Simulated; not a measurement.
The numbers below are computed, except where a source is named.
How relativity changes the ionisation of neutral californium ([Rn] 5f10 7s2) to Cf+ ([Rn] 5f10 7s1). Spin-unpolarised spherical Kohn-Sham, BLYP, point nucleus unless stated (finite: rms radius 5.8435 fm), a radial shooting solver on a logarithmic mesh with Libxc functionals. A level marked "c x" has the speed of light scaled by that factor and shares open shells by 2j + 1; other Dirac levels either fill j = l - 1/2 first or share by 2j + 1.

| level | E(Cf) (hartree) | E(Cf+) (hartree) | IE (eV) | HOMO | <r> HOMO (bohr) |
|---|---|---|---|---|---|
| non-rel. | -29823.0219 | -29822.8230 | 5.412 | 7s | 4.655 |
| scalar-rel. | -32947.1227 | -32946.8807 | 6.585 | 5f | 1.206 |
| scalar-rel., finite nucleus | -32914.2999 | -32914.0584 | 6.571 | 5f | 1.206 |
| Dirac, 2j+1 shares | -33110.6048 | -33110.3621 | 6.603 | 5f7/2 | 1.239 |
| Dirac, low j first | -33110.7060 | -33110.4637 | 6.592 | 5f7/2 | 1.246 |
| Dirac, 2j+1 shares, finite nucleus | -33076.9564 | -33076.7143 | 6.589 | 5f7/2 | 1.239 |
| Dirac, c x 1.5 | -31036.8351 | -31036.6228 | 5.779 | 7s1/2 | 4.388 |
| Dirac, c x 5 | -29921.4145 | -29921.2146 | 5.440 | 7s1/2 | 4.633 |

NIST Atomic Spectra Database: 6.282 eV (measured). The relativistic part of the total energy of Cf is -3254 hartree (Dirac, 2j+1 shares, finite nucleus), 11 % of the non-relativistic value. Spin polarisation and multiplet splitting of open shells are left out at every level.

Beside tabulated values, note that relativity, absent from the non-relativistic runs, is large for the heavy elements, and spin-unpolarised runs miss the spin-polarisation part of the exchange energy of open shells, and scalar-relativistic runs lack spin-orbit coupling.

Timing: 16 timed runs behind this took 0.2 to 0.31 s of wall time each (median 0.27 s), on one thread (processor not recorded).
